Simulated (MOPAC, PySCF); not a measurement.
B6N6 cluster started as a hexagonal prism, neutral singlet in the gas phase. The multiplicity was assumed; other spin states weren't computed. The geometry has D3d symmetry (within 0.05 Å) and had no frequency check at the DFT level, so a distortion to lower symmetry isn't ruled out.

Cartesian coordinates (Å):
```xyz
12

B      1.3396    -0.0022     0.6302
N      0.7789     1.3434     0.8545
B     -0.6677     1.1595     0.6336
N     -1.5525     0.0005     0.8549
B     -0.6700    -1.1598     0.6306
N      0.7762    -1.3472     0.8510
N      1.5525    -0.0005    -0.8550
B      0.6700     1.1598    -0.6306
N     -0.7761     1.3472    -0.8510
B     -1.3396     0.0022    -0.6302
N     -0.7789    -1.3434    -0.8545
B      0.6677    -1.1595    -0.6336
```
Charge 0, spin multiplicity 1.

All levels are single points at this geometry (PBE0-D3(BJ)/def2-SVP); Pople sets use spherical d functions. Orbital energies aren't observables, and empty levels follow the basis.

AM1 in MOPAC gives gap (eV) = 7.75.

Task: Estimate the gap (eV) from each of these levels: ωB97X-D3(BJ)/def2-SVP in PySCF; B3LYP/6-31G* in PySCF; PBE/6-31G* in PySCF; PM6 in MOPAC; PM7 in MOPAC.

Result: 
| level | gap (eV) |
|---|---|
| ωB97X-D3(BJ)/def2-SVP in PySCF | 10.97 |
| B3LYP/6-31G* in PySCF | 5.72 |
| PBE/6-31G* in PySCF | 3.89 |
| PM6 in MOPAC | 7.78 |
| PM7 in MOPAC | 7.70 |
